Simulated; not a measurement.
Reactions of CH₆N₂OSSi (`N=C(S)N[SiH2]O`).

Computed with an electronic-structure code on PBE0-D4/def2-TZVP structures; ΔE is electronic, products minus reactants. CCSD(T)/CBS is the MP2 limit (def2-TZVPP, def2-QZVPP) plus CCSD(T) − MP2 in def2-TZVPP, frozen cores. This one scheme is used for every species. Functionals use def2-TZVPP. For Ge outer-core shells are correlated without core-valence functions, which leaves a few kJ/mol of doubt a bond. Scalar relativity is left out up to krypton. One conformer a species, not always the lowest.

```tsv
reaction	r2SCAN-D4 (kJ/mol)	HF/CBS(def2) (kJ/mol)	ωB97X-V (kJ/mol)
`N=C(S)N[SiH2]O` + `C[SiH2]N` → `C[SiH2]N[SiH2]O` + `N=C(N)S`	-22	-21	-20
`N=C(S)N[SiH2]O` + `O[SiH2]F` → `O[SiH2]O[SiH2]F` + `N=C(N)S`	-70	-87	-68
`N=C(S)N[SiH2]O` + `C[SiH](O)F` → `C[SiH](F)O[SiH2]O` + `N=C(N)S`	-75	-88	-74
`N=C(S)N[SiH2]O` + `[OH][GeH3]` → `O[SiH2][O][GeH3]` + `N=C(N)S`	-71	-84	-70
`N=C(S)N[SiH2]O` + H₂ → `O[SiH3]` + `N=C(N)S`	42	21	39
`N=C(S)N[SiH2]O` + `CNC` → `CN(C)[SiH2]O` + `N=C(N)S`	-10	-2	-9
```

(1) Give the CCSD(T)/CBS values in the same order. (An estimate is asked.)

Largest T1 diagnostic: 0.014, for `N=C(N)S`.

Answers

(1) The program gave: -20, -68, -73, -70, 43, -8 kJ/mol.

Wall-clock times of runs on species here: PBE0-D4/def2-TZVP vibrational analysis (11 runs), 0.15 s to 4 min each. They ran on 2 to 4 threads of various AMD EPYC, Arm Neoverse and Intel Xeon processors (where recorded). Some shared hosts; development build.
